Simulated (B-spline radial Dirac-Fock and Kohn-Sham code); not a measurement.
X-ray scattering factor of Cm⁶⁶⁺

System: Cm⁶⁶⁺ in the configuration [Ar] 3d10 4s2.

Input of the calculation (task.json; shells as n, l, electrons):

```json
{"items": [{
  "Z": 96,
  "q": 66,
  "cfg": [[1, 0, 2], [2, 0, 2], [2, 1, 6], [3, 0, 2], [3, 1, 6], [3, 2, 10], [4, 0, 2]],
  "A": 247,
  "rrms": 5.8153,
  "do": ["scatter"],
  "s": [0.0, 0.05, 0.1, 0.15, 0.2, 0.25, 0.3, 0.35, 0.4, 0.45, 0.5, 0.6, 0.7, 0.8, 0.9, 1.0, 1.1, 1.2, 1.4, 1.6, 1.8, 2.0, 2.5, 3.0, 3.5, 4.0, 5.0, 6.0],
  "pz": [0, 0.1, 0.2, 0.3, 0.4, 0.5, 0.6, 0.8, 1.0, 1.2, 1.4, 1.6, 1.8, 2.0, 2.5, 3.0, 4.0, 5.0, 7.0, 10.0, 15.0, 20.0, 30.0, 40.0, 60.0, 100.0],
  "hv_scatter": [1000, 5000, 8047.8, 17479.3, 20000, 100000, 500000, 1000000]
}]}
```

Command: `python xray_run.py task.json out`

Model: relativistic Hartree-Fock (Dirac-Fock) wave functions, averaged over the configuration. Program: a radial atomic solver. f₀ is the Fourier transform of the spherical electron density, S the Waller-Hartree incoherent function, and s = sin θ/λ. The electron scattering factor follows from the Mott-Bethe formula f_e = 0.023934 Å⁻¹·(Z − f₀)/s².

| s (Å⁻¹) | f₀ | S | f_e (Å) |
| --- | --- | --- | --- |
| 0 | 30.000 | 0.000 | – |
| 0.05 | 29.990 | 0.012 | 631.955 |
| 0.1 | 29.959 | 0.046 | 158.061 |
| 0.15 | 29.909 | 0.104 | 70.303 |
| 0.2 | 29.838 | 0.183 | 39.588 |
| 0.25 | 29.748 | 0.285 | 25.371 |
| 0.3 | 29.638 | 0.407 | 17.648 |
| 0.35 | 29.510 | 0.548 | 12.991 |
| 0.4 | 29.363 | 0.707 | 9.968 |
| 0.45 | 29.197 | 0.884 | 7.896 |
| 0.5 | 29.015 | 1.076 | 6.413 |
| 0.6 | 28.599 | 1.502 | 4.481 |
| 0.7 | 28.122 | 1.971 | 3.315 |
| 0.8 | 27.589 | 2.474 | 2.558 |
| 0.9 | 27.007 | 3.000 | 2.039 |
| 1 | 26.383 | 3.538 | 1.666 |
| 1.1 | 25.723 | 4.083 | 1.390 |
| 1.2 | 25.034 | 4.630 | 1.180 |
| 1.4 | 23.596 | 5.712 | 0.884 |
| 1.6 | 22.116 | 6.774 | 0.691 |
| 1.8 | 20.637 | 7.812 | 0.557 |
| 2 | 19.188 | 8.829 | 0.460 |
| 2.5 | 15.840 | 11.246 | 0.307 |
| 3 | 13.005 | 13.402 | 0.221 |
| 3.5 | 10.715 | 15.267 | 0.167 |
| 4 | 8.935 | 16.899 | 0.130 |
| 5 | 6.639 | 19.636 | 0.086 |
| 6 | 5.450 | 21.754 | 0.060 |

f₀ starts at the number of electrons, 30, and has fallen to half at s ≈ 2.65 Å⁻¹. The sum of ⟨r²⟩ over the electrons is 0.5511 bohr². For an ion f_e diverges as s goes to zero, because of the net charge.
